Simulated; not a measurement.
Reactions of `CC=CC(F)F`.

Computed with an electronic-structure code on PBE0-D4/def2-TZVP structures; ΔE is electronic, products minus reactants. CCSD(T)/CBS adds triple-zeta CCSD(T) − MP2 to the extrapolated MP2 energy (def2 sets, frozen cores). This one scheme is used for every species, atoms too. Double bonds are as drawn, so ΔE can hold a change between cis and trans. DFT in def2-TZVPP. B3LYP here is the variant with VWN-RPA as its local correlation; programs differ in this. Open shells (•) are unrestricted, without spin–orbit coupling. Spin–orbit coupling would lower the free atoms: a little for C, F. def2 core potentials past Kr. For I, Sn outer-core shells are correlated without core-valence functions, so the limit isn't a true one: a few kJ/mol of doubt a bond, and 10 to 20 or more in all where bonds break to atoms. One conformer a species, not always the lowest.

```
                                                          reaction  ωB97X-V (kJ/mol)  PBE0-D4 (kJ/mol)  ωB97M-V (kJ/mol)  B3LYP-D4 (kJ/mol)  CCSD(T)/CBS(def2) (kJ/mol)
     `C/C=C/C(F)F` + `F/C=C/C(F)F` → `F/C(=C/C(F)F)C(F)F` + `C=CC`                21                21                21                 20                          21
                            `C/C=C/C(F)F` + HI → `C/C=C/I` + `FCF`                33                29                34                 27                          24
                                `C/C=C/C(F)F` → 4 C• + 2 F• + 6 H•              4944              4980              4953               4937                        4933
                                     `C/C=C/C(F)F` → `CC/C(F)=C\F`                38                36                38                 37                          41
                               `C/C=C/C(F)F` → `C/C=C\F` + `[CH]F`               413               430               406                403                         408
`C/C=C/C(F)F` + `C[NH][SnH2][OH]` → `C[NH][SnH2][O]C` + `C=CC(F)F`                69                74                72                 68                          72
               `C/C=C/C(F)F` + `OC(F)CF` → `FCC(F)OC(F)F` + `C=CC`                12                16                14                 15                          16
                    `C/C=C/C(F)F` → `C=CC(F)F` + `[CH2]` (triplet)               460               449               452                442                         448
        `C/C=C/C(F)F` + `B[SiH2]N=C` → `B[SiH](C)N=C` + `C=CC(F)F`               -28               -28               -31                -29                         -32
                                  `C/C=C/C(F)F` → `F[C]F` + `C=CC`               261               276               251                255                         257
```

Largest T1 diagnostic: 0.018, for `[CH]F`.

Wall-clock times of runs on species here (2 to 14 atoms): PBE0-D4/def2-TZVPP single point (19 runs), 0.35 to 9.6 s each on 2 to 4 threads, plus one NVIDIA H100 GPU for 3 of the runs; B97M-V/def2-TZVPP single point (14 runs), 0.9 to 10 s each on 2 to 4 threads, plus one NVIDIA H100 GPU for one of the runs; PBE0-D4/def2-TZVP relaxation (19 runs), 2 to 77 s each on 2 to 4 threads, plus one NVIDIA H100 GPU for 3 of the runs; PBE0-D4/def2-TZVP vibrational analysis (14 runs), 1.9 s to 2.9 min each on 2 to 4 threads, plus one NVIDIA H100 GPU for one of the runs. They ran on various AMD EPYC and Arm Neoverse processors (where recorded). Some hosts and some GPUs were shared with other jobs. The program was a development build.
